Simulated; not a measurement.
Input:

```yaml
crystal:
  lattice:
    - [7.1, 0.0, 0.0]
    - [-3.55, 6.14878, 0.0]
    - [0.0, 0.0, 14.15]
  atoms:
    - { symbol: Mo, position: [0.0, 0.0, 0.1819788] }
    - { symbol: Te, position: [0.3333333, 0.1666667, 0.2932862] }
    - { symbol: Te, position: [0.3333333, 0.1666667, 0.0706714] }
    - { symbol: Mo, position: [0.0, 0.5, 0.1819788] }
    - { symbol: Te, position: [0.3333333, 0.6666667, 0.2932862] }
    - { symbol: Te, position: [0.3333333, 0.6666667, 0.0706714] }
    - { symbol: Mo, position: [0.5, 0.0, 0.1819788] }
    - { symbol: Te, position: [0.8333333, 0.1666667, 0.2932862] }
    - { symbol: Te, position: [0.8333333, 0.1666667, 0.0706714] }
    - { symbol: Mo, position: [0.5, 0.5, 0.1819788] }
    - { symbol: Te, position: [0.8333333, 0.6666667, 0.2932862] }
    - { symbol: Te, position: [0.8333333, 0.6666667, 0.0706714] }
    - { symbol: Mo, position: [0.1597846, 0.8242981, 0.44947] }
basis:
  ecutwfc: 420.0
kpoints:
  mp_grid: { grid: [2, 2, 1] }
hamiltonian:
  xc: lda
scf:
  occupations: { method: gaussian, width: 0.02 }
  lower_state_search: "off"
relax:
  f_tol: 0.03
  max_steps: 60
  adjacent_minimum: "off"
```

Command:

```bash
$ dft run input.yaml --threads 2 --pin off --max-ram 5120MiB --backend cpu --events-out ev --progress --plain --runs-dir out
```

Hardware: 2 threads of Intel(R) Xeon(R) 6975P-C (Granite Rapids), on a shared host.

**Question.** Roughly how long does this run take, and how much memory?

**Answer.** 29 s, with a peak of 1.1 GiB, for 6 ionic steps.
